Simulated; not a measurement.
Results of a calculation; reference values are marked as such.
Charge is removed step by step from the 7s1/2 level of the hassium ion Hs+, starting from [Rn] 5f14 6d5 7s2. Level of theory: Dirac Kohn-Sham, PBE, spin-unpolarised, spherical densities, point nucleus; open shells fill j = l - 1/2 first (a radial shooting solver on a logarithmic mesh with Libxc functionals).

| removed (e) | E - E(0) (eV) | eigenvalue (eV) | E minus straight line (eV) |
|---|---|---|---|
| 0 | 0.000 | -15.524 | 0.000 |
| 0.1 | 1.592 | -16.310 | -0.361 |
| 0.2 | 3.262 | -17.101 | -0.644 |
| 0.3 | 5.012 | -17.898 | -0.847 |
| 0.4 | 6.842 | -18.700 | -0.970 |
| 0.5 | 8.752 | -19.508 | -1.013 |
| 0.6 | 10.744 | -20.321 | -0.975 |
| 0.7 | 12.817 | -21.140 | -0.855 |
| 0.8 | 14.972 | -21.963 | -0.653 |
| 0.9 | 17.209 | -22.792 | -0.368 |
| 1 | 19.530 | -23.626 | 0.000 |

Removing the whole electron costs 19.530 eV by Delta-SCF, against 15.524 eV from minus the eigenvalue at the starting occupation. Slater's transition state (half an electron removed) gives 19.508 eV. Integrating minus the eigenvalue over the occupation (Janak's theorem) gives 19.530 eV. The mean slope of the eigenvalue, de/dn, is 8.10 eV per electron. Ionisation energy of Hs+ in the NIST Atomic Spectra Database: 18.2 eV (semi-empirical).

Beside tabulated values, note that spin-unpolarised runs miss the spin-polarisation part of the exchange energy of open shells.

Timing: 11 timed runs behind this took 0.3 to 0.31 s of wall time each (median 0.3 s), on one thread (processor not recorded).
